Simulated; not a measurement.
Reactions of C$_{3}$H$_{10}$BFOSi, SMILES `C[Si](C)(C)OBF`.

Calculated with an electronic-structure code (gas phase, PBE0-D4/def2-TZVP geometries, no zero-point term in ΔE). CBS: MP2 limit from def2 TZ/QZ plus the TZ coupled-cluster correction, frozen cores. This one scheme is used for every species. For Br outer-core shells are correlated without core-valence functions, which leaves a few kJ/mol of doubt a bond. Scalar relativity is left out up to krypton. Each species was taken in one conformer, which may not be the lowest.

(1) Order these by ΔE at CCSD(T)/CBS, lowest first. (Best estimate.)
A. `C[Si](C)(C)OBF` + NH₃ → `C[Si](C)(C)N` + `OBF`
B. `C[Si](C)(C)OBF` + silanol → `FBO[SiH3]` + trimethylsilanol
C. `C[Si](C)(C)OBF` + HBr → `FBBr` + trimethylsilanol
D. `C[Si](C)(C)OBF` + `CC[SiH3]` → `CC([SiH3])BF` + trimethylsilanol

Largest T1 diagnostic: 0.013, for `OBF`.

## Answers

(1) B (+0.08 eV), A (+0.60 eV), C (+0.76 eV), D (+1.45 eV).

Wall-clock times of runs on species here: PBE0-D4/def2-TZVP vibrational analysis (10 runs), 3.5 s to 2.5 min each. They ran on 2 to 8 threads of various AMD EPYC, Arm Neoverse and Intel Xeon processors (where recorded), plus one NVIDIA H100 GPU for one of the runs. Some shared hosts and GPUs; development build.
